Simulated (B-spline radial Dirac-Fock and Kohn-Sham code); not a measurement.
How the binding energies of Bh add up

System: atomic bohrium, [Rn] 5f14 6d5 7s1 7p1 (an excited configuration); nuclear rms radius 5.9733 fm (A = 270).

Input of the calculation (task.json; shells as n, l, electrons):

```json
{"items": [{
  "Z": 107,
  "q": 0,
  "cfg": [[1, 0, 2], [2, 0, 2], [2, 1, 6], [3, 0, 2], [3, 1, 6], [3, 2, 10], [4, 0, 2], [4, 1, 6], [4, 2, 10], [4, 3, 14], [5, 0, 2], [5, 1, 6], [5, 2, 10], [5, 3, 14], [6, 0, 2], [6, 1, 6], [6, 2, 5], [7, 0, 1], [7, 1, 1]],
  "A": 270,
  "rrms": 5.9733,
  "do": ["binding"]
}]}
```

Command: `python xray_run.py task.json out`

Model: relaxed Dirac-Fock hole states (ΔSCF) with Breit and QED corrections and a finite nucleus. Program: an atomic code on a B-spline grid. The model has no electron correlation. Energies are counted from the vacuum level. Subshells whose hole state is unreliable or did not converge are left out.

All terms are in eV, carry their sign (relaxation lowers the binding energy) and add up to the binding energy; ⟨r⟩ is the mean radius of the orbital in the initial state.

```tsv
subshell	−ε (Koopmans)	relaxation	Gaunt	retardation	self-energy	vacuum polarisation	binding energy	⟨r⟩ (bohr)
1s	170242.7	-125.80	-917.13	89.06	-655.06	210.11	168843.9	0.011
2s	34056.3	-76.11	-122.69	10.27	-120.57	38.57	33785.8	0.044
2p1/2	33025.3	-83.49	-203.24	15.95	-22.04	8.06	32740.6	0.035
2p3/2	24628.5	-73.18	-115.51	30.21	-11.02	-1.03	24458.0	0.047
3s	9104.1	-45.54	-26.24	2.40	-28.11	9.26	9015.8	0.116
3p1/2	8623.1	-47.69	-42.32	2.56	-5.93	2.17	8531.8	0.108
3p3/2	6598.8	-42.02	-23.41	6.46	-3.18	-0.33	6536.4	0.130
3d3/2	5863.0	-46.44	-18.27	1.93	1.47	-0.37	5801.3	0.111
3d5/2	5499.8	-44.76	-12.98	2.09	0.62	-0.34	5444.4	0.117
4s	2581.1	-24.38	-6.64	0.62	-7.90	2.63	2545.4	0.249
4p1/2	2351.3	-24.78	-10.75	0.60	-1.53	0.60	2315.4	0.245
4p3/2	1779.8	-21.77	-5.29	1.66	-0.80	-0.12	1753.4	0.285
4d3/2	1422.9	-22.41	-3.39	0.29	0.46	-0.12	1397.7	0.277
4d5/2	1325.7	-21.61	-2.05	0.35	0.24	-0.11	1302.5	0.289
4f5/2	856.7	-23.12	-0.35	-0.13	0.46	-0.09	833.5	0.269
4f7/2	829.0	-22.69	0.27	-0.11	0.36	-0.09	806.8	0.274
5s	654.8	-12.23	-1.65	0.14	-2.21	0.74	639.6	0.501
5p1/2	553.9	-11.93	-2.64	0.12	-0.38	0.16	539.2	0.512
5p3/2	398.4	-10.10	-1.12	0.41	-0.17	-0.04	387.4	0.593
5d3/2	249.6	-9.37	-0.50	0.03	0.14	-0.04	239.9	0.637
5d5/2	226.4	-8.89	-0.19	0.05	0.09	-0.03	217.5	0.664
5f5/2	52.54	-7.12	0.19	-0.05	0.10	-0.02	45.64	0.817
5f7/2	48.22	-6.87	0.28	-0.05	0.08	-0.02	41.64	0.838
6p1/2	79.46	-4.11	-0.45	0.01	-0.07	0.03	74.88	1.155
6p3/2	49.30	-2.99	-0.13	0.06	-0.01	-0.01	46.22	1.405
6d	10.34	-1.57	0.02	0.00	0.02	-0.01	8.79	2.173
7s	11.46	-0.68	-0.02	0.00	-0.06	0.02	10.72	2.912
7p	4.01	-0.09	-0.01	0.00	0.00	0.00	3.90	5.283
```

For the deepest level, K (1s), the Breit terms make up -0.490 % of the binding energy, QED -0.264 % and orbital relaxation -0.075 %.
